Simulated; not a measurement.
Input (CCSD(T)/aug-cc-pVDZ):

Input:
```yaml
crystal:
  periodic: [false, false, false]
  atoms:
    - {symbol: C, position_ang: [1.57040445, -0.04344652, -0.03036290]}
    - {symbol: C, position_ang: [0.10254150, 0.01244007, 0.02963912]}
    - {symbol: C, position_ang: [-0.99963939, 0.60743053, 0.41802307]}
    - {symbol: C, position_ang: [-1.14161655, -0.63894360, -0.32741303]}
    - {symbol: H, position_ang: [1.92022337, -0.98806657, 0.39556240]}
    - {symbol: H, position_ang: [1.90552433, -0.02517291, -1.07068165]}
    - {symbol: H, position_ang: [2.03366708, 0.78345207, 0.50775717]}
    - {symbol: H, position_ang: [-1.47187100, 1.42186046, 0.93870261]}
    - {symbol: H, position_ang: [-1.57768374, -0.81695595, -1.31065798]}
basis:
  gaussian:
    orbitals: aug-cc-pVDZ
magnetization: {spin_polarized: true, initial_magnetization: 1}
correlation: {method: ccsd_t, electrons: outside_noble_gas}
output: {forces: true}
```

Output:

```
Functional definition: HF
integrals: 0.55 GiB planned
1375 factors; integrals over basis functions are off by at most 7.2e-4 eV
mean field: 0.67 GiB planned
mean field evaluation 1: about -4194.0954 eV, gradient 2.3e1 eV
mean field evaluation 2: about -4194.0986 eV, gradient 2.3e1 eV
mean field evaluation 4: about -4197.4422 eV, gradient 2.8e0 eV
mean field evaluation 8: about -4197.5433 eV, gradient 2.9e-1 eV
mean field evaluation 16: about -4196.9872 eV, gradient 8.6e0 eV
mean field evaluation 32: about -4194.8015 eV, gradient 2.9e0 eV
mean field evaluation 64: about -4193.5460 eV, gradient 1.5e1 eV
mean field evaluation 96: about -4195.2051 eV, gradient 1.7e-1 eV
mean field evaluation 128: about -4195.2042 eV, gradient 1.5e-1 eV
mean field -4197.54902030 eV, -154.2570812951 hartree, gradient 1.4e-6 eV, S^2 0.777003; 3 other end points of the search recorded, 0 dependent functions left out
4 core orbitals not correlated
reference -4197.54902030 eV, -154.2570812951 hartree; 11, 10 occupied and 122, 123 virtual orbitals, 1375 factors
densities: 4.05 GiB planned
second order -14.32874311 eV of doubles, -0.00000000 eV of singles
coupled cluster: 2.27 GiB planned
cycle   1  -14.89952077 eV  change   -5.7e-1 eV  update   8.7e-2
cycle   2  -15.32809026 eV  change   -4.3e-1 eV  update   2.9e-2
cycle   3  -15.41520117 eV  change   -8.7e-2 eV  update   1.5e-2
cycle   4  -15.41663497 eV  change   -1.4e-3 eV  update   7.0e-3
cycle   5  -15.41678225 eV  change   -1.5e-4 eV  update   3.7e-3
cycle   6  -15.41691064 eV  change   -1.3e-4 eV  update   1.9e-3
cycle   7  -15.41712119 eV  change   -2.1e-4 eV  update   1.1e-3
cycle   8  -15.41737326 eV  change   -2.5e-4 eV  update   6.5e-4
cycle   9  -15.41736396 eV  change    9.3e-6 eV  update   3.4e-4
cycle  10  -15.41734174 eV  change    2.2e-5 eV  update   1.5e-4
cycle  11  -15.41742429 eV  change   -8.3e-5 eV  update   5.7e-5
cycle  12  -15.41741191 eV  change    1.2e-5 eV  update   2.5e-5
cycle  13  -15.41742070 eV  change   -8.8e-6 eV  update   1.0e-5
cycle  14  -15.41741561 eV  change    5.1e-6 eV  update   4.1e-6
cycle  15  -15.41741257 eV  change    3.0e-6 eV  update   1.6e-6
cycle  16  -15.41741222 eV  change    3.6e-7 eV  update   6.9e-7
cycle  17  -15.41741202 eV  change    2.0e-7 eV  update   3.4e-7
perturbative correction -0.62508002 eV, -0.0229712672 hartree
the calculation of the forces begins
Total energy: -4213.59151234 eV, -154.8466320036 hartree
Atom 0 at     1.570404    -0.043447    -0.030363 Å, force     0.323498    -0.069210    -0.045614 eV/Å
Atom 1 at     0.102541     0.012440     0.029639 Å, force     1.514182    -0.294160    -0.233552 eV/Å
Atom 2 at    -0.999639     0.607431     0.418023 Å, force    -1.111939     1.159435     0.712012 eV/Å
Atom 3 at    -1.141617    -0.638944    -0.327413 Å, force    -0.706262    -1.141362    -0.264033 eV/Å
Atom 4 at     1.920223    -0.988067     0.395562 Å, force     0.128105    -0.377964     0.193244 eV/Å
Atom 5 at     1.905524    -0.025173    -1.070682 Å, force     0.125344     0.026227    -0.428895 eV/Å
Atom 6 at     2.033667     0.783452     0.507757 Å, force     0.179247     0.366336     0.239074 eV/Å
Atom 7 at    -1.471871     1.421860     0.938703 Å, force    -0.252614     0.402276     0.260610 eV/Å
Atom 8 at    -1.577684    -0.816956    -1.310658 Å, force    -0.199562    -0.071578    -0.432845 eV/Å
Dipole moment:     0.278209     0.249401    -0.009376 e Å
```
